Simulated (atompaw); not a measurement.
# gallium (Ga): PAW (atompaw) pseudisation with PBE, scalar-relativistic reference atom.

gallium (Ga), PAW, made with atompaw 4.2.0.5 (PBE, scalar-relativistic). Core [Ne], reference 3s2 3p6 3d10 4s2 4p0 (charge +1). Waves: 3s (bound): rc 1.15 bohr; 4s (bound): rc 1.50 bohr; 3p (bound): rc 0.80 bohr; 4p (bound, empty): rc 1.50 bohr; 3d (bound): rc 1.50 bohr; 3d channel at -1.65 Ry: rc 1.05 bohr; 4f channel at 0.1 Ry: rc 1.50 bohr; 4f channel at -0.16 Ry: rc 1.50 bohr. Local part: bessel scheme, radius 1.10 bohr. Core correction: smooth core density matched at 1.45 bohr. Augmentation charge: besselshape compensation charge, radius 1.15 bohr; PAW radius 1.50 bohr; waves and projectors: custom rrkj vanderbiltortho.

(1) Estimate the cutoffs (Ry, on a coarse ladder) from which the occupation-weighted sum of valence levels, in a spherical-Bessel basis at the reference potential, stays within 10 and 1 mRy of its value at 400 Ry.

(2) What does a ghost test show?

(3) Is the overlap operator S = 1 + Σ q|β⟩⟨β| positive definite (Bessel basis up to 400 Ry)?

(4) Which valence shell sets the plane-wave cutoff?

Answers

(1) 140 Ry and 230 Ry.

(2) No extra level below or beside the all-electron valence levels (s, p, d, f tested).

(3) Barely: its lowest eigenvalue is 0.006 (d channel).

(4) 3p: its level needs 180 Ry to come within 1 mRy, against 70 Ry for 3s.

The atompaw run behind this needed 4 s of wall time on one thread (processor not recorded).
